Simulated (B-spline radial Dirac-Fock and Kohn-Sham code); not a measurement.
# Diagram lines of Rn²⁰⁺

System: the Rn²⁰⁺ ion in the configuration [Kr] 4d10 4f14 5s2 5p4.

These are calculated numbers from an atomic code on a B-spline grid; the model is Dirac-Fock (average of configuration) total-energy differences with a finite nucleus, the Breit interaction including its frequency dependence, and self-energy and vacuum-polarisation corrections. A line energy is the difference of two single-hole energies; the list is a selection of electric-dipole transitions between resolved j subshells. Correlation energy is missing from these numbers.

| line | energy (keV) | wavelength (Å) |
| --- | --- | --- |
| K-N2 | 97.466 | 0.12721 |
| K-M3 | 94.871 | 0.13069 |
| K-M2 | 94.249 | 0.13155 |
| K-L3 | 83.785 | 0.14798 |
| K-L2 | 81.065 | 0.15294 |
| L1-N2 | 17.125 | 0.72402 |
| L2-N4 | 16.793 | 0.73831 |
| L2-N1 | 16.257 | 0.76267 |
| L1-M3 | 14.530 | 0.85330 |
| L3-O1 | 14.466 | 0.85706 |
| L2-M4 | 14.326 | 0.86543 |
| L3-N5 | 14.103 | 0.87914 |
| L3-N4 | 14.073 | 0.88100 |
| L1-M2 | 13.908 | 0.89148 |
| L3-N1 | 13.537 | 0.91591 |
| L2-M1 | 12.859 | 0.96417 |
| L3-M5 | 11.735 | 1.0566 |
| L3-M4 | 11.606 | 1.0682 |
| L3-M1 | 10.139 | 1.2228 |
| M3-N5 | 3.0167 | 4.1099 |
